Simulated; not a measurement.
Isolated molecules relaxed with PBE0-D4/def2-TZVP; ΔE leaves out vibrations. CBS: MP2 limit from def2 TZ/QZ plus the TZ coupled-cluster correction, frozen cores. Functionals use def2-TZVPP. B3LYP here is the variant with VWN-RPA as its local correlation; programs differ in this. def2 core potentials past Kr. For Te outer-core shells are correlated without core-valence functions, which leaves a few kJ/mol of doubt a bond. Each species was taken in one conformer, which may not be the lowest.

Consider the ligand exchange at a B–C bond: `BC1(O)CC1` + `N[SiH2][TeH]` → `B[Te][SiH2]N` + `OC1CC1`.

`BC1(O)CC1`:

```xyz
12

B    -0.996    0.923    0.058
C     0.427    0.484    0.249
O     1.029    0.352    1.466
C     1.002   -0.378   -0.787
C    -0.327   -0.908   -0.289
H    -1.648    1.123    1.047
H    -1.415    1.216   -1.021
H     0.463    0.780    2.117
H     1.898   -0.919   -0.509
H     0.988   -0.012   -1.807
H    -1.115   -1.012   -1.023
H    -0.306   -1.649    0.499
```

`N[SiH2][TeH]`:

Cartesian coordinates in Å:
```
N 1.243 0.641 -0.055
Si -0.424 0.393 -0.363
Te -1.706 -1.086 1.213
H 1.532 1.030 0.829
H 1.899 -0.059 -0.364
H -0.521 -0.170 -1.731
H -1.148 1.682 -0.240
H -0.876 -2.431 0.712
```

`B[Te][SiH2]N`:

Z-matrix (Å, degrees):
```
Si
Te 1 2.540
N 1 1.710 2 116.2
H 1 1.483 2 106.3 3 120.9
H 1 1.483 2 106.5 3 -120.9
B 2 2.101 1 97.1 3 1.6
H 3 1.008 1 118.9 2 -69.9
H 3 1.008 1 119.0 2 69.3
H 6 1.192 2 120.8 1 -0.0
H 6 1.192 2 116.8 1 -180.0
```

`OC1CC1`:

Z-matrix (Å, degrees):
```
C
C 1 1.496
C 1 1.484 2 60.7
O 1 1.393 2 119.4 3 105.2
H 1 1.088 2 117.6 3 -107.8
H 2 1.083 1 118.7 3 108.3
H 2 1.083 1 116.7 3 -106.7
H 3 1.083 1 115.9 2 107.5
H 3 1.082 1 118.7 2 -108.7
H 4 0.961 1 108.2 2 74.9
```

```
             level  ΔE (kJ/mol)  difference from CCSD(T)/CBS
            PBE-D4        -35.9                          9.8
         r2SCAN-D4        -37.0                          8.7
           PBE0-D4        -40.4                          5.3
          B3LYP-D4        -45.7                          0.0
           ωB97X-V        -42.6                          3.1
           ωB97M-V        -35.5                         10.2
            B2PLYP        -46.3                         -0.6
               PBE        -36.0                          9.7
            r2SCAN        -37.0                          8.7
              PBE0        -40.3                          5.4
    MP2/def2-TZVPP        -44.9                          0.8
SCS-MP2/def2-TZVPP        -48.6                         -2.9
     HF/def2-QZVPP        -64.9                        -19.2
SCS-MP2/def2-QZVPP        -47.8                         -2.1
     MP2/CBS(def2)        -43.9                          1.8
    CCSD/CBS(def2)        -49.0                         -3.3
       CCSD(T)/CBS        -45.7                            0
```

Largest T1 diagnostic among the species: 0.014.

From PBE to PBE0 (25 % exact exchange), in def2-TZVPP and without D4, ΔE moves by −4.3 kJ/mol. In def2-TZVPP, CCSD(T) changes the Hartree–Fock value by +19.2 kJ/mol (the triples alone add +3.4 kJ/mol) and MP2 changes it by +20.9 kJ/mol.

CCSD(T)/CBS has its own doubt, a few kJ/mol and more with outer-core shells, so smaller differences from it don't rank the levels.

Wall-clock times of runs on species here (8 to 12 atoms): PBE-D4/def2-TZVPP single point (4 runs), 1.2 to 2.5 s each; B3LYP-D4/def2-TZVPP single point (4 runs), 3 to 4.4 s each; wB97X-V/def2-TZVPP single point (4 runs), 3.2 to 8 s each; wB97M-V/def2-TZVPP single point (4 runs), 4.2 to 11 s each; PBE0-D4/def2-TZVP relaxation (4 runs), 9.5 to 77 s each; CCSD(T)/def2-TZVPP single point (4 runs), 28 s to 2.7 min each. They ran on 2 to 4 threads of various Arm Neoverse and Intel Xeon processors. The hosts were shared, and the program was a development build.
